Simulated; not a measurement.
Species: I II. Configuration: [Kr] 4d10 5p6 (not the ground configuration).

Calculated with a radial shooting solver on a logarithmic mesh with Libxc functionals: scalar-relativistic Kohn-Sham, PW91, spin-polarised, spherical densities, point nucleus.

Energy parts (eV):
total: -193640.592
kinetic: 203257.615
electron-nucleus: -467905.523
Hartree: 75948.870
exchange-correlation: -4941.554

Orbitals (lengths in bohr, moments of r in powers of bohr; <r^-3> diverges for s and p1/2; r(max) is where P^2 peaks; r(90%) holds 90 % of the orbital's charge):
| orbital | occ. | eigenvalue (eV) | r(90%) | <r^-3> | r(max) | <r^4> |
|---|---|---|---|---|---|---|
| 1s | 2 | -33001.39 | 0.0490 | - | 0.01754 | 2.641e-06 |
| 2s | 2 | -5109.389 | 0.181 | - | 0.09911 | 0.0004501 |
| 2p | 6 | -4587.384 | 0.167 | 5774 | 0.07947 | 0.0003254 |
| 3s | 2 | -1041.128 | 0.461 | - | 0.2856 | 0.01933 |
| 3p | 6 | -871.9847 | 0.468 | 1103 | 0.2794 | 0.02030 |
| 3d | 10 | -618.6016 | 0.453 | 152.0 | 0.2317 | 0.01774 |
| 4s | 2 | -192.9434 | 1.07 | - | 0.6804 | 0.5615 |
| 4p | 6 | -139.8985 | 1.16 | 215.8 | 0.7148 | 0.7737 |
| 4d | 10 | -62.4868 | 1.40 | 22.49 | 0.7774 | 1.652 |
| 5s | 0 | -27.8037 | 2.75 | - | 1.676 | 24.63 |
| 5p | 6 | -16.5648 | 3.35 | 23.91 | 1.953 | 54.22 |
| 5d | 0 | -4.4968 | 6.05 | 0.9520 | 3.089 | 570.5 |

The highest occupied level is 5p at -16.565 eV. The configuration is held as typed, so some empty levels lie below it. The density falls to 0.001 e/bohr^3 at r = 4.26 bohr. Summed over all electrons, <r^2> = 52.56 bohr^2, which gives a Langevin (diamagnetic) susceptibility term of -41.6 x 10^-6 cm^3/mol.

Timing: the calculation behind this took 0.24 s on one thread (processor not recorded).
